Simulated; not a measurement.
Ga(PH3)Et3 (C6H18GaP). The state is a triplet with charge 0. Geometry r2SCAN-D4/def2-SVP, that of the neutral singlet.

```xyz
26

Ga   -0.045    0.544    0.046
P     0.171   -2.073   -0.173
H    -0.975   -2.865   -0.460
H     0.643   -2.846    0.923
H     1.022   -2.640   -1.162
C     1.353    0.762    1.456
C     2.764    0.358    1.022
H     1.052    0.205    2.363
H     1.348    1.827    1.760
H     3.517    0.490    1.821
H     2.814   -0.704    0.717
H     3.106    0.946    0.154
C    -1.969    0.562    0.586
C    -2.264   -0.135    1.917
H    -2.583    0.126   -0.223
H    -2.282    1.622    0.645
H    -3.334   -0.108    2.192
H    -1.972   -1.202    1.898
H    -1.704    0.324    2.749
C     0.426    0.963   -1.850
C    -0.552    0.409   -2.888
H     1.454    0.611   -2.060
H     0.477    2.065   -1.938
H    -0.267    0.657   -3.927
H    -0.627   -0.694   -2.838
H    -1.573    0.796   -2.731
```

At PBE-D4/def2-TZVP an occupied level of the charge 0 triplet lies above an empty one (by up to 0.12 eV), so this SCF solution is probably not the lowest. At PBE-D4/def2-TZVP, r2SCAN-D4/def2-TZVP the gap within one spin of the charge 0 triplet nearly closes, so an electron or hole may be smeared out by delocalisation error. At PBE0-D4/def2-TZVP a singlet of charge 0 lies 5.64 eV below the triplet at the same geometry.

Question: Estimate the α-spin orbital energies around the gap (eV) with PBE-D4/def2-TZVP, r2SCAN-D4/def2-TZVP, PBE0-D4/def2-TZVP.

Answer: 
```tsv
orbital	PBE-D4/def2-TZVP	r2SCAN-D4/def2-TZVP	PBE0-D4/def2-TZVP
HOMO−5	-8.30	-8.58	-9.74
HOMO−4	-8.18	-8.44	-9.55
HOMO−3	-7.06	-7.48	-8.56
HOMO−2	-6.70	-6.94	-7.85
HOMO−1	-6.23	-6.39	-7.37
HOMO	-0.69	-0.68	-1.06
LUMO	-0.60	-0.50	0.03
LUMO+1	-0.47	-0.20	0.52
LUMO+2	-0.28	0.13	0.60
LUMO+3	0.52	0.96	1.24
LUMO+4	0.59	1.06	1.37
LUMO+5	0.79	1.19	1.67
β HOMO	-5.94	-6.03	-6.94
β LUMO	-6.06	-5.98	-5.51
```

Wall-clock times with 26 atoms in the input: PBE-D4/def2-TZVP single point, 28 s; r2SCAN-D4/def2-TZVP single point, 56 s; PBE0-D4/def2-TZVP single point, 2.3 min. They ran on 4 threads of Intel Xeon Platinum 8488C. Launch command: `dft run in.yaml --threads 4 --pin off --events-out ev --progress --plain --max-ram 6963MiB`. Each time covers all that its run computed. The hosts were shared, so the times are rough. The program was a development build.
